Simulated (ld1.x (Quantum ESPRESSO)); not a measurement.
PBE RRKJ dataset for francium (Fr), scalar-relativistic all-electron reference.

ld1.x (Quantum ESPRESSO) 7.5 was run on this input:

```
&input
   title='Fr', zed=87., rel=1, dft='PBE', iswitch=3,
   config='[Rn] 6d-2 7s1 7p0',
   nld=3, rlderiv=3.25, eminld=-4.0, emaxld=5.0, deld=0.02
 /
 &inputp
   pseudotype=2, tm=.false., rho0=0.001, lloc=2,
   nlcc=.true.,
   file_pseudopw='Fr.UPF', file_wfcaegen='ae.wfc', file_wfcncgen='nc.wfc', file_beta='beta', file_chi='chi'
 /
3
6S  1  0   2.00   0.00  2.45  2.45  0.0
6P  2  1   6.00   0.00  3.00  3.00  0.0
6D  3  2  -2.00   0.25  2.25  2.25  0.0
 &test
   configts(1)='6s2 6p6 7s1 7p0'
 /
```

Command:

```bash
ld1.x < Fr.in > Fr.out
```

The program printed (shortened: banner, matrices, multipoles, cross overlaps and the repeated all-electron block are left out):

```
[... start of the log left out ...]
     --------------------- Generating NC pseudopotential ---------------------

      Generating local pot.: lloc=2, matching radius rcloc =   2.2500

      Computing core charge for nlcc:

       r > 1.41 : true rho core
       r < 1.41 : rho core = a sin(br)/r    a=  10.18  b=   1.91

      Integrated core pseudo-charge :  10.69

      Wfc   6S  rcut= 2.421  Estimated cut-off energy=        9.03 Ry
      Using 4 Bessel functions for this wfc, rho(0) = 0.001
      This function has    0 nodes for 0 < r <    2.421

      Wfc   6P  rcut= 3.032  Estimated cut-off energy=       19.77 Ry
      This function has    0 nodes for 0 < r <    3.032

       Warning: n=2, l=0 expected 1 nodes, found 2
       Setting wfc to zero for this iteration
       (This warning will only be printed once per wavefunction)

     ------------------- End of pseudopotential generation -------------------

     Computing logarithmic derivative in   3.24742
     Message from routine compute phi:
     negative determinant

      ld=  -0.061123 f2ae -0.060387 faenor  0.448089

 %%%%%%%%%%%%%%%%%%%%%%%%%%%%%%%%%%%%%%%%%%%%%%%%%%%%%%%%%%%%%%%%%%%%%%%%%%%%%%
     Error in routine run_pseudo (1):
     Errors in PS-KS equation
 %%%%%%%%%%%%%%%%%%%%%%%%%%%%%%%%%%%%%%%%%%%%%%%%%%%%%%%%%%%%%%%%%%%%%%%%%%%%%%

     stopping ...
```

The run stopped because the pseudo-atom solver did not find the valence states with the expected number of nodes, which is the usual sign of a ghost state.

The run took about 0.42 s on one core of a shared server CPU.
